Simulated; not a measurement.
`C[CH](C)[In]([F])[F]`. The species carries charge 0 and has multiplicity 1. In takes the def2 core potential.

Cartesian coordinates in Å:
```
C 0.1973 1.0580 1.0693
C 0.3702 -0.1811 0.2047
C -0.6368 -1.2737 0.5277
In 0.3274 0.3236 -1.8933
F -0.2437 -0.8241 -3.3619
F 0.8546 2.0213 -2.6937
H 0.3018 0.7857 2.1261
H -0.7938 1.5033 0.9501
H 0.9374 1.8298 0.8504
H 1.3838 -0.5736 0.3354
H -1.6659 -0.9357 0.3821
H -0.5397 -1.5629 1.5807
H -0.4927 -2.1705 -0.0777
```

(1) List the harmonic frequencies (cm⁻¹, unscaled) at PBE0-D4/def2-TZVP. (Best estimate.)

Results:

(1) The program gave: 14, 48, 96, 148, 228, 229, 243, 259, 379, 478, 579, 591, 898, 928, 981, 1010, 1131, 1178, 1221, 1334, 1403, 1420, 1476, 1486, 1493, 1497, 3030, 3030, 3057, 3098, 3100, 3129, 3130.

Wall-clock time of a run on this molecule: PBE0-D4/def2-TZVP vibrational analysis, 5.5 min. It ran on 4 threads of Arm Neoverse V1. Shared host; development build.
